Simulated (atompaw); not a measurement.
Np (Z = 93): PAW (atompaw) pseudisation with PBEsol, scalar-relativistic reference atom.

```json
{"Element": "neptunium", "Generator": "atompaw 4.2.0.5", "Type": "PAW", "Functional": "PBEsol", "Relativity": "scalar-relativistic", "Frozen core": "[Rn]", "Valence charge": "7", "Reference configuration": "5f4 6d1 7s0 7p0 (charge +2)", "Partial waves": "7s (bound, empty): rc 3.00 bohr; 7s channel at 0.05 Ry: rc 2.95 bohr; 7p (bound, empty): rc 3.00 bohr; 7p channel at 2.15 Ry: rc 3.00 bohr; 6d (bound): rc 3.00 bohr; 6d channel at 1.15 Ry: rc 3.00 bohr; 5f (bound): rc 1.70 bohr; 5f channel at 0.5 Ry: rc 3.00 bohr", "Local potential": "bessel scheme, radius 2.90 bohr", "Core correction": "smooth core density matched at 1.60 bohr", "Augmentation charge": "besselshape compensation charge, radius 2.30 bohr; PAW radius 3.00 bohr; waves and projectors: custom polynom2 7 10 vanderbiltortho"}
```

All-electron outer shells of the reference configuration (PBEsol, scalar-relativistic, ld1.x):

```csv
shell,level (eV),outermost node (bohr),outermost maximum (bohr)
6s,-63.34,0.76,1.32
6p,-37.29,0.87,1.58
5f,-17.53,0.43,1.02
7s,-15.08,1.69,3.13
6d,-14.29,1.04,2.24
7p,-10.07,2.10,4.02
```

Question: Estimate the cutoffs (Ry, on a coarse ladder) from which the occupation-weighted sum of valence levels, in a spherical-Bessel basis at the reference potential, stays within 10 and 1 mRy of its value at 400 Ry.

Answer: 160 Ry and over 300 Ry.

Question: What does a ghost test show?

Answer: Ghost state, extra bound levels that the all-electron valence spectrum of the same l lacks: p at -11.9 eV. A true bound ghost makes a file unfit for plane-wave use.

Question: Is the overlap operator S = 1 + Σ q|β⟩⟨β| positive definite (Bessel basis up to 400 Ry)?

Answer: Yes: its lowest eigenvalue is 0.42 (s channel).

Question: Which valence shell sets the plane-wave cutoff?

Answer: 5f: its level needs 230 Ry to come within 1 mRy, against 21 Ry for 6d.

Cost: the atompaw run behind this needed 8.7 s of wall time on one thread (processor not recorded).
